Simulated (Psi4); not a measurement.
Someone meant to run B3LYP/STO-3G run with Psi4 1.11 on C$_{6}$H$_{13}$N$_{2}$, charge -1, singlet, geometry from GFN2-xTB (a state made from the parent by changing its charge) (a gas-phase anion, which may not be bound at this level).

Psi4 was given this input:
```
memory 2 GB

molecule mol {
-1 1
C     2.749017    0.200592    0.471623
C     1.377743    0.301878   -0.196982
N     1.433943    0.845881   -1.385670
N     0.427428   -0.187974    0.573772
C    -0.955175   -0.234274    0.199405
C    -1.239363   -1.116187   -1.042889
C    -1.689956   -0.882823    1.394043
C    -1.591926    1.161074   -0.023187
H     3.247213    1.169393    0.452575
H     3.374219   -0.510997   -0.068999
H     2.629299   -0.134328    1.499385
H     0.514909    0.904872   -1.831892
H    -0.742869   -0.708799   -1.919620
H    -0.847515   -2.117339   -0.870033
H    -2.311757   -1.182340   -1.241888
H    -1.529677   -0.283202    2.286919
H    -2.761781   -0.964831    1.204038
H    -1.281756   -1.874214    1.575612
H    -1.112463    1.669210   -0.855650
H    -2.661951    1.077274   -0.228254
H    -1.447498    1.768391    0.869012
}

set {
  basis sto-3g
  reference rks
}

energy('bl3yp')
print_variables()
```

It wrote (shortened):

```
Traceback (most recent call last):
  File "psi4", line 375, in <module>
  File "<string>", line 42, in <module>
  File "site-packages/psi4/driver/driver.py", line 461, in energy
  File "site-packages/psi4/driver/task_planner.py", line 255, in task_planner
  File "site-packages/psi4/driver/driver_util.py", line 222, in negotiate_derivative_type
  File "site-packages/psi4/driver/driver_util.py", line 358, in highest_analytic_derivative_available

psi4.driver.p4util.exceptions.MissingMethodError: Method=bl3yp is not available for any derivative level. Did you mean? xlyp b3lyp b1lyp blyp

Printing out the relevant lines from the Psithon --> Python processed input file:
    H    -1.447498    1.768391    0.869012
    ""","mol")
    core.IO.set_default_namespace("mol")
    core.set_global_option("BASIS", "sto-3g")
    core.set_global_option("REFERENCE", "rks")
--> energy('bl3yp')
    print_variables()

!----------------------------------------------------------------------------------!
!                                                                                  !
!  Method=bl3yp is not available for any derivative level. Did you mean? xlyp      !
!     b3lyp b1lyp blyp                                                             !
!                                                                                  !
!----------------------------------------------------------------------------------!
```

### Question
Why isn't this the intended calculation, and what should change?

### Answer
The functional is misspelt as bl3yp. The program stops before any SCF cycle: `psi4.driver.p4util.exceptions.MissingMethodError: Method=bl3yp is not available for any derivative level. Did you mean? xlyp b3lyp b1lyp blyp`. Mend: type b3lyp.
```diff
-energy('bl3yp')
+energy('b3lyp')
 print_variables()
```
The mended run converges to -341.53264 Eh.
